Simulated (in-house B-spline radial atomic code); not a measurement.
Rn³⁺. Computed with a B-spline radial atomic code. Model: all-electron spherical atom, spin shells full or empty, radial basis limit, no spin-orbit coupling, Breit or QED, empty-state partial waves extrapolated as (l+1/2)^-4, RPA, G0W0 and static COHSEX of the highest shell as one setting changes (uncorrelated shells keep exact exchange).

Without the two-electron picture change, core correlation of heavy ions comes too large.

Given: element Rn; charge 3; filled core Xe; hamiltonian one-electron scalar X2C; mean-field start PBE0; highest l of empty states 9; nuclear rms radius 5.6915 fm; highest mean-field shell 6p up.

Shell: 4f 7 7, 5d 5 5, 6s 1 1, 6p 3 0 (electrons up and down).

```csv
lowest nl shells left uncorrelated,RPA correlation energy (hartree),G0W0 level (eV),G0W0 minus most complete (meV),COHSEX level (eV),linearised minus solved G0W0 (meV)
0,-7.3937,-41.245,0,-43.011,-8.2
1,-7.1324,-41.244,0.2,-43.011,-8.2
2,?,?,?,?,?
3,?,?,?,?,?
4,-6.0795,-41.244,0.5,-43.011,-8.2
5,-5.4529,-41.247,-2.2,-43.017,-8.2
6,-4.4063,-41.241,3.6,-43.004,-8.2
7,-4.2193,-41.244,0.4,-43.009,-8.2
8,-3.6549,-41.264,-19.6,-43.053,-8.3
9,-2.6917,-41.246,-1.5,-43.022,-8.2
10,-1.323,-41.172,72.2,-42.884,-7.9
11,-1.1934,-41.175,70.1,-42.89,-7.9
12,-0.79981,-41.168,76.2,-42.876,-7.9
13,-0.1403,-40.854,390.5,-42.272,-7.1
14,-0.053761,-40.918,326.4,-42.061,-5.9
```

Problem. What follows for lowest nl shells left uncorrelated = 3?

Solution. RPA correlation energy -6.2812 hartree; G0W0 level -41.244 eV; G0W0 minus most complete 0.7 meV; COHSEX level -43.01 eV; linearised minus solved G0W0 -8.2 meV.

Problem. What follows for lowest nl shells left uncorrelated = 2?

Solution. RPA correlation energy -6.9133 hartree; G0W0 level -41.244 eV; G0W0 minus most complete 0.2 meV; COHSEX level -43.011 eV; linearised minus solved G0W0 -8.2 meV.

Run times: 15 timed runs behind this needed 1.6 to 12 s of wall time each (median 6.1 s), on one thread of Arm Neoverse V1. The hosts were shared with other jobs, which can slow a run.
